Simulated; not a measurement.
Consider the ligand exchange at the Si–N bond: `CN([SiH3])[SiH3]` + `C[O][Zn][OH]` → `C[O][Zn][O][SiH3]` + `CN[SiH3]`.

Computed with an electronic-structure code on PBE0-D4/def2-TZVP structures; ΔE is electronic, products minus reactants. CCSD(T)/CBS is the MP2 limit (def2-TZVPP, def2-QZVPP) plus CCSD(T) − MP2 in def2-TZVPP, frozen cores. DFT in def2-TZVPP. Scalar relativity is left out up to krypton. One conformer a species, not always the lowest.

`CN([SiH3])[SiH3]`:

Cartesian coordinates in Å:
```
C 0.958 1.136 -0.239
N 0.010 0.064 0.056
Si 0.642 -1.345 0.826
Si -1.583 0.235 -0.584
H 0.451 2.106 -0.267
H 1.726 1.201 0.539
H 1.464 0.993 -1.200
H -0.484 -2.255 1.144
H 1.361 -0.950 2.070
H 1.625 -2.067 -0.032
H -2.153 1.543 -0.156
H -2.417 -0.884 -0.081
H -1.599 0.223 -2.076
```

`C[O][Zn][OH]`:

Cartesian coordinates in Å:
```
C 0.451 -1.210 -0.860
O 0.711 0.139 -0.587
Zn -0.233 1.169 0.488
O -1.160 2.335 1.437
H 1.200 -1.570 -1.574
H -0.537 -1.372 -1.312
H 0.518 -1.847 0.034
H -0.949 2.356 2.372
```

`C[O][Zn][O][SiH3]`:

Cartesian coordinates in Å:
```
C -1.163 -2.636 -0.150
O -0.280 -1.890 -0.944
Zn 0.431 -0.340 -0.515
O 1.268 1.177 -0.234
Si 1.047 2.698 0.288
H -2.100 -2.103 0.060
H -0.723 -2.934 0.811
H -1.421 -3.552 -0.691
H 2.210 3.531 -0.116
H 0.922 2.747 1.774
H -0.192 3.303 -0.284
```

`CN[SiH3]`:

```xyz
10

C     0.076   -1.390   -0.120
N     0.652   -0.068   -0.005
Si   -0.293    1.351    0.188
H     0.786   -2.155    0.208
H    -0.798   -1.466    0.532
H    -0.251   -1.644   -1.138
H     1.545    0.025   -0.461
H    -1.174    1.177    1.375
H    -1.188    1.684   -0.964
H     0.645    2.486    0.385
```

Question: Is it downhill or uphill in electronic energy at CCSD(T)/CBS, and by how much? (An estimate is asked.)

Answer: The calculation gave: Downhill: ΔE = -0.54 eV.

Question: What do these levels give: PBE-D4, B97M-V, PBE0-D4, r2SCANh-D4, BLYP, BHLYP, RPA@PBE/def2-TZVPP, HF/def2-SVP, HF/def2-TZVPP, MP2/def2-TZVPP, SCS-MP2/def2-TZVPP, CCSD/def2-TZVPP? (Estimate.)

Answer: The calculation gave: PBE-D4 -0.44, B97M-V -0.58, PBE0-D4 -0.51, r2SCANh-D4 -0.56, BLYP -0.60, BHLYP -0.70, RPA@PBE/def2-TZVPP -0.55, HF/def2-SVP -0.88, HF/def2-TZVPP -0.83, MP2/def2-TZVPP -0.53, SCS-MP2/def2-TZVPP -0.59, CCSD/def2-TZVPP -0.60 eV.

Largest T1 diagnostic among the species: 0.017.

From r2SCAN to r2SCAN0 (25 % exact exchange), in def2-TZVPP and without D4, ΔE moves by −0.04 eV. At CCSD(T), def2-SVP lies −0.15 eV from the extrapolated value and def2-TZVPP −0.01 eV.

Wall times of runs on species here (8 to 13 atoms): PBE0-D4/def2-TZVPP single point (4 runs), 2.1 to 5.5 s each on 2 to 4 threads, plus one NVIDIA H100 GPU for one of the runs; r2SCANh-D4/def2-TZVPP single point (4 runs), 2.5 to 6.5 s each on 2 to 4 threads, plus one NVIDIA H100 GPU for one of the runs; PBE0-D4/def2-TZVP relaxation (4 runs), 19 to 33 s each on 2 to 4 threads, plus one NVIDIA H100 GPU for one of the runs; PBE0-D4/def2-TZVP vibrational analysis (4 runs), 61 s to 2.8 min each on 2 to 4 threads, plus one NVIDIA H100 GPU for one of the runs. They ran on various AMD EPYC, Arm Neoverse and Intel Xeon processors (where recorded). Some hosts and some GPUs were shared, so the times are rough. The program was a development build.
